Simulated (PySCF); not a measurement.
Al2(mu-NH2)2(F)4 (Al2F4H4N2), SMILES [NH2][Al]([F])[F].[NH2][Al]([F])[F] (of the two monomers; the molecule is their bridged dimer), neutral, multiplicity 1. Atoms are numbered in the order given.

```xyz
12

Al     0.0000     0.0000     1.3892
Al     0.0000     0.0000    -1.3892
N     -1.3552     0.0000     0.0000
H     -1.9665    -0.8208     0.0000
H     -1.9665     0.8208     0.0000
F      0.0000     1.4497     2.2127
F      0.0000    -1.4497     2.2127
N      1.3552     0.0000     0.0000
H      1.9665    -0.8208     0.0000
H      1.9665     0.8208     0.0000
F      0.0000     1.4497    -2.2127
F      0.0000    -1.4497    -2.2127
```

Coordinates come from a B3LYP-D3(BJ)/def2-SVP optimisation. The isomer is the one that the SMILES or the coordinates give; other isomers of the formula were not compared. Other conformers were not sampled.

The numbers are results of PySCF with M06-2X/def2-TZVP, not measurements.

Symmetry labels are those of the subgroup D2h that the program uses (full group D2h).

**Question.** List the valence orbital energies around the gap with their symmetry. (The exact figures need the calculation; the answer reports its results.)

**Answer.** 
```json
[
 {"orbital": "HOMO−7", "symmetry": "Ag", "energy (eV)": "-13.70"},
 {"orbital": "HOMO−6", "symmetry": "Au", "energy (eV)": "-13.50"},
 {"orbital": "HOMO−5", "symmetry": "B1g", "energy (eV)": "-13.43"},
 {"orbital": "HOMO−4", "symmetry": "B3g", "energy (eV)": "-13.30"},
 {"orbital": "HOMO−3", "symmetry": "B2u", "energy (eV)": "-13.29"},
 {"orbital": "HOMO−2", "symmetry": "B3u", "energy (eV)": "-13.11"},
 {"orbital": "HOMO−1", "symmetry": "B1u", "energy (eV)": "-12.17"},
 {"orbital": "HOMO", "symmetry": "B2g", "energy (eV)": "-11.67"},
 {"orbital": "LUMO", "symmetry": "Ag", "energy (eV)": "0.01"},
 {"orbital": "LUMO+1", "symmetry": "B3u", "energy (eV)": "0.92"},
 {"orbital": "LUMO+2", "symmetry": "B2u", "energy (eV)": "1.53"},
 {"orbital": "LUMO+3", "symmetry": "B1u", "energy (eV)": "1.59"}
]
```
